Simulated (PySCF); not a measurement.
Cl₂FGeH₂N. Atoms are numbered in the order given.

```xyz
7

N      1.9418    -0.3069     0.3588
Ge     0.1574    -0.0946     0.2056
F     -0.5948    -0.5542     1.6935
Cl    -0.2656     1.9748    -0.1495
Cl    -0.7959    -1.3245    -1.2832
H      2.2849    -1.2536     0.2072
H      2.4851     0.3612    -0.1844
```

Geometry: B3LYP-D3(BJ)/def2-SVP. The structure was generated by enumeration, and PubChem lists no compound with its InChIKey, so it may never have been made. Other conformers were not sampled.

Calculation: PySCF with PBE/def2-TZVP.

Atomic charges (e):

```json
[
 {"atom": "N1", "Löwdin": "-0.31", "meta-Löwdin": "-0.67"},
 {"atom": "Ge2", "Löwdin": "-0.22", "meta-Löwdin": "1.14"},
 {"atom": "F3", "Löwdin": "-0.09", "meta-Löwdin": "-0.46"},
 {"atom": "Cl4", "Löwdin": "0.16", "meta-Löwdin": "-0.25"},
 {"atom": "Cl5", "Löwdin": "0.14", "meta-Löwdin": "-0.27"},
 {"atom": "H6", "Löwdin": "0.16", "meta-Löwdin": "0.25"},
 {"atom": "H7", "Löwdin": "0.17", "meta-Löwdin": "0.25"}
]
```
